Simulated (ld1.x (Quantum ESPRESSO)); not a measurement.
# Cr: excitation energies, all-electron against PAW

ld1.x (Quantum ESPRESSO) 7.5 input, shortened:

```
&input
   title='Cr', zed=24., rel=1, dft='PBE', iswitch=3,
   config='[Ar] 3d5 4s1 4p0'
 /
 &inputp
   pseudotype=3, lpaw=.true., tm=.true., lloc=-1, rcloc=1.05,
   nlcc=.true., new_core_ps=.true., rcore=1.45,
   which_augfun='GAUSS', rmatch_augfun=1.35
 /
6
4S  1  0   1.00   0.00  2.55  3.20  0.0
4S  1  0   0.00   3.15  2.55  3.20  0.0
4P  2  1   0.00   0.00  2.35  2.65  0.0
4P  2  1   0.00   0.60  2.35  2.65  0.0
3D  3  2   5.00   0.00  1.30  1.40  0.0
3D  3  2   0.00   1.05  1.30  1.40  0.0
 &test
   configts(1)='3d5 4s1 4p0'
 /
```

Energies are relative to the spin-unpolarised reference configuration 3d5 4s1 4p0; without spin polarisation the order of configurations can differ from experiment.

Its overlap operator is not positive definite in a basis up to 400 Ry (lowest eigenvalue s -0.34), so the file is unfit for use: the generalised eigenproblem breaks down once the basis is large enough, and its test numbers describe a broken file.

```json
{"valence configuration": "3d5 4s0 4p0", "charge": "+1", "ΔE all-electron (eV)": "6.901", "error AE − PS (meV)": "+47"}
{"valence configuration": "3d4 4s0 4p0", "charge": "+2", "ΔE all-electron (eV)": "22.953", "error AE − PS (meV)": "-76"}
{"valence configuration": "3d3 4s0 4p0", "charge": "+3", "ΔE all-electron (eV)": "53.702", "error AE − PS (meV)": "-923"}
{"valence configuration": "3d5.5 4s0.5 4p0", "charge": "0", "ΔE all-electron (eV)": "0.726", "error AE − PS (meV)": "+6.9"}
{"valence configuration": "3d4 4s1 4p0", "charge": "+1", "ΔE all-electron (eV)": "7.987", "error AE − PS (meV)": "-61"}
{"valence configuration": "3d5 4s0.5 4p0", "charge": "+0.5", "ΔE all-electron (eV)": "2.707", "error AE − PS (meV)": "+7.8"}
{"valence configuration": "3d2 4s0 4p0", "charge": "+4", "ΔE all-electron (eV)": "102.062", "error AE − PS (meV)": "-3303"}
```

Levels in the configuration 3d3 4s0 4p0:

```json
{"level": "3d", "all-electron (eV)": "-39.121", "pseudo (eV)": "-40.592"}
```

Note: ghost state, extra bound levels that the all-electron valence spectrum of the same l lacks: p at -32.5 eV (s not tested). A true bound ghost makes a file unfit for plane-wave use.

Time and hardware: the run behind this took 5.3 s (wall time) on one thread (processor not recorded).
